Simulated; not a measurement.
Program: an electronic-structure code.

Input file:

```yaml
crystal:
  periodic: [false, false, false]
  atoms:
    - { symbol: Si, position_ang: [0.09957, 0.021673, -0.127003] }
    - { symbol: "N", position_ang: [-0.06147, -0.425754, 1.59484] }
    - { symbol: H, position_ang: [-1.08052, -0.377713, 1.887612] }
    - { symbol: H, position_ang: [0.390129, 0.33805, 2.17674] }
    - { symbol: "N", position_ang: [1.83628, 0.304296, -0.356109] }
    - { symbol: H, position_ang: [2.3726, -0.584508, -0.147351] }
    - { symbol: H, position_ang: [2.045352, 0.489227, -1.377523] }
    - { symbol: O, position_ang: [-0.589733, 1.507124, -0.712726] }
    - { symbol: C, position_ang: [-2.056197, 1.425851, -0.713384] }
    - { symbol: H, position_ang: [-2.507453, 1.413208, 0.314227] }
    - { symbol: H, position_ang: [-2.439499, 2.338706, -1.224917] }
    - { symbol: H, position_ang: [-2.463508, 0.537284, -1.262777] }
    - { symbol: F, position_ang: [-0.606952, -1.206545, -0.970528] }
basis:
  gaussian: { orbitals: STO-3G }
hamiltonian:
  xc: pbe
md:
  timestep: 0.5
  n_steps: 25
  ensemble: nvt_nose_hoover
  temperature: 200.0
  initial_velocities: maxwell_boltzmann
  seed: 257873
  masses: [{ species: Si, mass: 0.0 }]
```

Command:

```bash
$ dft run input.yaml --threads 1 --pin off --max-ram 2048MiB --backend cpu --events-out ev --progress --plain --runs-dir out
```

Problem. Does this input run?

Solution. The input was rejected before any iteration.

```
Error: invalid value for `md.masses[].mass`: must be finite and > 0; got 0 u
```

Timing: the PBE/STO-3G dynamics run behind this (13 atoms in its input) lasted 0.05 s of wall time on one thread of Intel Xeon Platinum 8375C (Ice Lake). The host was shared, so the time is rough. The program was a development build.
